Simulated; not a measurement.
Reaction (formal exchange of groups at the Si–C bond): `P[SiH2]CCl` + `CC(F)(F)[SeH]` → `P[SiH2][SeH]` + `CC(F)(F)CCl`

Program: an electronic-structure code. Geometries: PBE0-D4/def2-TZVP. ΔE: electronic, gas phase. CCSD(T)/CBS adds triple-zeta CCSD(T) − MP2 to the extrapolated MP2 energy (def2 sets, frozen cores). Functionals use def2-TZVPP. B3LYP here is the variant with VWN-RPA as its local correlation; programs differ in this. For Se outer-core shells are correlated without core-valence functions, which leaves a few kJ/mol of doubt a bond. Scalar relativity is left out up to krypton. One conformer a species, not always the lowest.

`P[SiH2]CCl`:

Z-matrix (Å, degrees):
```
Si
C 1 1.889
P 1 2.247 2 114.4
H 1 1.490 2 107.6 3 -120.3
H 1 1.485 2 108.5 3 121.6
Cl 2 1.784 1 110.5 3 -61.5
H 2 1.091 1 111.0 3 179.4
H 2 1.090 1 111.8 3 58.3
H 3 1.420 1 93.1 2 44.3
H 3 1.422 1 93.3 2 -49.6
```

`CC(F)(F)[SeH]`:

Cartesian coordinates in Å:
```
C -0.617 -0.137 0.753
C 0.091 0.509 -0.401
F 0.271 1.831 -0.159
F -0.672 0.418 -1.514
Se 1.902 -0.194 -0.769
H -0.766 -1.197 0.554
H -1.589 0.346 0.879
H -0.028 -0.021 1.661
H 1.408 -1.556 -1.004
```

`P[SiH2][SeH]`:

Z-matrix (Å, degrees):
```
Si
Se 1 2.282
P 1 2.247 2 109.8
H 1 1.485 2 110.7 3 -119.8
H 1 1.485 2 110.7 3 119.8
H 2 1.470 1 93.9 3 179.8
H 3 1.421 1 93.5 2 46.9
H 3 1.421 1 93.5 2 -47.0
```

`CC(F)(F)CCl`:

Z-matrix (Å, degrees):
```
C
C 1 1.500
H 1 1.090 2 110.0
H 1 1.089 2 110.0 3 -120.5
H 1 1.090 2 108.7 3 119.6
F 2 1.360 1 109.6 3 -177.1
F 2 1.370 1 109.4 3 -61.1
C 2 1.518 1 116.8 3 58.3
Cl 8 1.769 2 112.5 1 58.6
H 8 1.089 2 108.5 1 178.5
H 8 1.088 2 109.4 1 -61.8
```

```
             level  ΔE (kJ/mol)  difference from CCSD(T)/CBS
            PBE-D4        -92.9                         10.2
         r2SCAN-D4       -100.0                          3.1
           PBE0-D4       -102.1                          1.0
          B3LYP-D4        -95.7                          7.4
           ωB97X-V       -101.5                          1.6
           ωB97M-V       -100.1                          3.0
            B2PLYP        -99.5                          3.6
               PBE        -93.6                          9.5
            r2SCAN       -100.2                          2.9
              PBE0       -102.8                          0.3
             B3LYP        -96.9                          6.2
     HF/def2-TZVPP       -116.4                        -13.3
    MP2/def2-TZVPP       -102.6                          0.5
SCS-MP2/def2-TZVPP       -101.3                          1.8
   CCSD/def2-TZVPP       -103.7                         -0.6
CCSD(T)/def2-TZVPP       -101.0                          2.1
     HF/def2-QZVPP       -115.8                        -12.7
    MP2/def2-QZVPP       -103.6                         -0.5
SCS-MP2/def2-QZVPP       -102.3                          0.8
      HF/CBS(def2)       -115.7                        -12.6
     MP2/CBS(def2)       -104.8                         -1.7
    CCSD/CBS(def2)       -105.8                         -2.7
       CCSD(T)/CBS       -103.1                            0
```

Largest T1 diagnostic among the species: 0.012.

In def2-TZVPP, CCSD(T) changes the Hartree–Fock value by +15.3 kJ/mol (the triples alone add +2.7 kJ/mol) and MP2 changes it by +13.7 kJ/mol. From PBE to PBE0 (25 % exact exchange), in def2-TZVPP and without D4, ΔE moves by −9.2 kJ/mol.

CCSD(T)/CBS has its own doubt, a few kJ/mol and more with outer-core shells, so smaller differences from it don't rank the levels.

Wall-clock times of runs on species here (8 to 11 atoms): PBE-D4/def2-TZVPP single point (4 runs), 1.5 to 4.2 s each; B3LYP-D4/def2-TZVPP single point (4 runs), 3.1 to 8.5 s each; wB97X-V/def2-TZVPP single point (4 runs), 4.1 to 14 s each; wB97M-V/def2-TZVPP single point (4 runs), 6 to 20 s each; MP2/def2-QZVPP single point (4 runs), 15 to 31 s each; CCSD(T)/def2-TZVPP single point (4 runs), 83 s to 7 min each. They ran on 2 to 4 threads of various Arm Neoverse and Intel Xeon processors. The hosts were shared with other jobs. The program was a development build.
